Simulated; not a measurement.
Results of a calculation; reference values are marked as such.
Ionisation of the berkelium ion Bk82+, [Ne] 3s2 3p3, to [Ne] 3s2 3p2 as the strength of local exchange is varied. Code: a radial shooting solver on a logarithmic mesh with Libxc functionals. Model: Dirac Kohn-Sham, Slater X-alpha exchange (alpha = 2/3 is LDA exchange), no correlation, spin-unpolarised, spherical densities, finite nucleus; open shells are shared between the two j in proportion to 2j + 1; Fermi nuclear charge, rms radius 5.82 fm (estimated from 0.836 A^(1/3) + 0.57 fm).

| alpha | E(Bk82+) (hartree) | exchange (hartree) | IE (eV) | -e of the level emptied (eV) | <r> of it (bohr) |
|---|---|---|---|---|---|
| 0.632 | -22936.2953 | -209.1663 | 12023.2 | 11469.7 (3p3/2) | 0.1343 |
| 0.667 | -22947.8811 | -220.8333 | 12033.9 | 11480.0 (3p3/2) | 0.1343 |
| 0.72 | -22965.4336 | -238.5171 | 12050.1 | 11495.5 (3p3/2) | 0.1342 |
| 0.87 | -23015.1649 | -288.6748 | 12096.0 | 11539.4 (3p3/2) | 0.1339 |
| 0.974 | -23049.6925 | -323.5456 | 12128.0 | 11570.0 (3p3/2) | 0.1337 |

NIST Atomic Spectra Database: 11550 +/- 170 eV (theoretical). The central value is not met in this range of alpha. Spin polarisation and multiplet splitting are left out, so open shells lie too high by an amount that depends on their filling. Sharing an open shell by 2j + 1 raises it above the true ground level by a part of the spin-orbit splitting, which enters the differences from NIST.

Beside tabulated values, note that spin-unpolarised runs miss the spin-polarisation part of the exchange energy of open shells.

Cost: 10 timed runs behind this took 0.04 s of wall time each, on one thread (processor not recorded).
